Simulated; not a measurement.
Reactions of `CB(C)N=C=O`.

Isolated molecules relaxed with PBE0-D4/def2-TZVP; ΔE leaves out vibrations. CCSD(T)/CBS is the MP2 limit (def2-TZVPP, def2-QZVPP) plus CCSD(T) − MP2 in def2-TZVPP, frozen cores. This one scheme is used for every species. DFT in def2-TZVPP. No spin–orbit coupling; open shells (•) take unrestricted orbitals. Each species was taken in one conformer, which may not be the lowest.

```json
{"reaction": "`CB(C)N=C=O` + HCl → `CB(C)Cl` + `N=C=O`", "PBE0-D4 (kJ/mol)": "11", "CCSD/CBS(def2) (kJ/mol)": "13", "ωB97M-V (kJ/mol)": "10"}
{"reaction": "`CB(C)N=C=O` → `C[B]C`• + `[N]=C=O`•", "PBE0-D4 (kJ/mol)": "579", "CCSD/CBS(def2) (kJ/mol)": "579", "ωB97M-V (kJ/mol)": "589"}
{"reaction": "`CB(C)N=C=O` → `CB1COC=N1`", "PBE0-D4 (kJ/mol)": "109", "CCSD/CBS(def2) (kJ/mol)": "107", "ωB97M-V (kJ/mol)": "108"}
{"reaction": "`CB(C)N=C=O` + H₂O → `CB(C)O` + `N=C=O`", "PBE0-D4 (kJ/mol)": "-24", "CCSD/CBS(def2) (kJ/mol)": "-23", "ωB97M-V (kJ/mol)": "-30"}
{"reaction": "`CB(C)N=C=O` + `S[SiH2]CCl` → `CB(Cl)N=C=O` + `CC[SiH2]S`", "PBE0-D4 (kJ/mol)": "-108", "CCSD/CBS(def2) (kJ/mol)": "-106", "ωB97M-V (kJ/mol)": "-108"}
{"reaction": "`CB(C)N=C=O` + `FBF` → `CB(C)F` + `O=C=NBF`", "PBE0-D4 (kJ/mol)": "6", "CCSD/CBS(def2) (kJ/mol)": "8", "ωB97M-V (kJ/mol)": "4"}
{"reaction": "`CB(C)N=C=O` → `BC1OCC1=N`", "PBE0-D4 (kJ/mol)": "409", "CCSD/CBS(def2) (kJ/mol)": "400", "ωB97M-V (kJ/mol)": "406"}
{"reaction": "`CB(C)N=C=O` + HCl → `CB(Cl)N=C=O` + CH₄", "PBE0-D4 (kJ/mol)": "-92", "CCSD/CBS(def2) (kJ/mol)": "-89", "ωB97M-V (kJ/mol)": "-93"}
{"reaction": "`CB(C)N=C=O` + `[BH2][AlH2]` → `BB(C)C` + `O=C=[N][AlH2]`", "PBE0-D4 (kJ/mol)": "-46", "CCSD/CBS(def2) (kJ/mol)": "-53", "ωB97M-V (kJ/mol)": "-53"}
{"reaction": "`CB(C)N=C=O` → `BC(=C=N)OC`", "PBE0-D4 (kJ/mol)": "397", "CCSD/CBS(def2) (kJ/mol)": "396", "ωB97M-V (kJ/mol)": "396"}
```

(1) Give the CCSD(T)/CBS values in the same order. (An estimate is asked.)

Largest T1 diagnostic: 0.026, for `[N]=C=O`•, so its coupled-cluster energy is less sure.

Results:

(1) The calculation gave: 12, 591, 107, -24, -107, 9, 403, -91, -52, 393 kJ/mol.

Wall times of runs on species here (2 to 12 atoms): PBE0-D4/def2-TZVPP single point (21 runs), 0.2 to 4.2 s each; wB97M-V/def2-TZVPP single point (21 runs), 0.55 to 17 s each; PBE0-D4/def2-TZVP relaxation (21 runs), 0.65 s to 2.7 min each; PBE0-D4/def2-TZVP vibrational analysis (19 runs), 0.8 s to 3.3 min each. They ran on 2 to 4 threads of various AMD EPYC, Arm Neoverse and Intel Xeon processors (where recorded). Some hosts were shared, so the times are rough. The program was a development build.
